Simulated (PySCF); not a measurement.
Compound: C8H7BrO.
SMILES: `CC1=CC=CC=C1C(=O)Br`

Torsions of this conformer, `[CH3:1][c:2]1[cH:3][cH:4][cH:5][cH:6][c:7]1[C:8](=[O:9])[Br:10]`: C6–C7–C8–O9 -176°.

The closed-shell ground state was solved at several levels (PySCF, density fitting, gas phase). Geometry: PBE0-D3(BJ)/def2-SVP, one conformer, isolated molecule. The calculation is non-relativistic and has no spin–orbit coupling, an omission that weighs most on bromine.

```json
{"level": "wB97X-D/def2-SVPD", "basis functions": "280", "total energy (Eh)": "-2957.8076", "HOMO (eV)": "-9.44", "LUMO (eV)": "-0.56", "gap (eV)": "8.88", "dipole (D)": "3.88"}
{"level": "PBE/pcSseg-1", "basis functions": "229", "total energy (Eh)": "-2957.2980", "HOMO (eV)": "-6.54", "LUMO (eV)": "-3.01", "gap (eV)": "3.53", "dipole (D)": "3.72"}
```

**Question.** Estimate the row for PBE0/pcSseg-1, a basis of 229 functions; the other rows only guide the guess.

**Answer.** Total energy -2957.3925 Eh, HOMO -7.71 eV, LUMO -2.19 eV, gap 5.52 eV, dipole 3.85 D.

**Question.** Over all these levels, which gives the widest orbital gap and which the narrowest?

**Answer.** wB97X-D/def2-SVPD (range-separated hybrid) has the widest, 8.88 eV, and PBE/pcSseg-1 (GGA) the narrowest, 3.53 eV. Functional and basis both differ between the two, so the spread mixes both effects.

**Question.** How far do the dipole and the HOMO energy spread over the levels?

**Answer.** The dipole runs from 3.72 to 3.88 D (mean 3.82 D) and the HOMO from -9.44 to -6.54 eV.

The pairwise dispersion term of wB97X-D wasn't added to the energies; at a given geometry it leaves orbitals and properties as they are.

Wall times with 17 atoms in the input: PBE0/pcSseg-1 NMR shielding, 56 s; PBE/pcSseg-1 NMR shielding, 63 s; TDDFT wB97X-D/def2-SVPD, 12 min. They ran on one thread of Arm Neoverse V2. Each time covers all that its run computed. The hosts were shared with other jobs, which can slow a run.
